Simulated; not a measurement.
Start from `C=C[NH][GeH2][F]` and change one atom or group to get `BNC=C`.

PBE0-D4/def2-TZVP geometries, multiplicity 1. Each molecule was computed in one conformer, which needn't be the lowest.

Scalar relativity is left out up to krypton.

```
                                      property  `C=C[NH][GeH2][F]`
         HOMO–LUMO gap (B3LYP/def2-TZVPP) / eV                6.17
             HOMO energy (PBE/def2-TZVPP) / eV               -5.23
           HOMO energy (B3LYP/def2-TZVPP) / eV               -6.12
           LUMO energy (B3LYP/def2-TZVPP) / eV                0.05
         LUMO energy (ωB97M-V/def2-TZVPP) / eV                2.18
size of the dipole moment (PBE/def2-TZVPP) / D                1.93
```

Problem. What does the change do to each property? (Estimate.)

Solution. The program gave:
```tsv
property	`BNC=C`	shift
HOMO–LUMO gap (B3LYP/def2-TZVPP) / eV	5.91	-0.26
HOMO energy (PBE/def2-TZVPP) / eV	-5.87	-0.64
HOMO energy (B3LYP/def2-TZVPP) / eV	-6.67	-0.55
LUMO energy (B3LYP/def2-TZVPP) / eV	-0.77	-0.82
LUMO energy (ωB97M-V/def2-TZVPP) / eV	1.34	-0.84
size of the dipole moment (PBE/def2-TZVPP) / D	1.32	-0.61
```

With PBE0 the HOMO falls by 0.56 eV and the LUMO falls by 0.85 eV, so the gap narrows by about 0.29 eV. PBE moves the HOMO by -0.64 eV and ωB97M-V by -0.53 eV. Dipoles are sizes alone; their direction can turn.

B3LYP here is the variant with VWN-RPA as its local correlation; programs differ in this.

Positive LUMOs are unbound, so they and the gaps depend on the basis.

Wall-clock times of runs on species here (10 to 11 atoms): PBE0-D4/def2-TZVPP single point (2 runs), 1.3 to 3.7 s each; B97M-V/def2-TZVPP single point, 3.3 s; wB97M-V/def2-TZVPP single point (2 runs), 3.9 to 13 s each; PBE0-D4/def2-TZVP relaxation (2 runs), 9 to 32 s each; PBE0-D4/def2-TZVP vibrational analysis, 56 s. They ran on 4 threads of AMD EPYC 7R43 or Arm Neoverse V1. The hosts were shared, so the times are rough. The program was a development build.
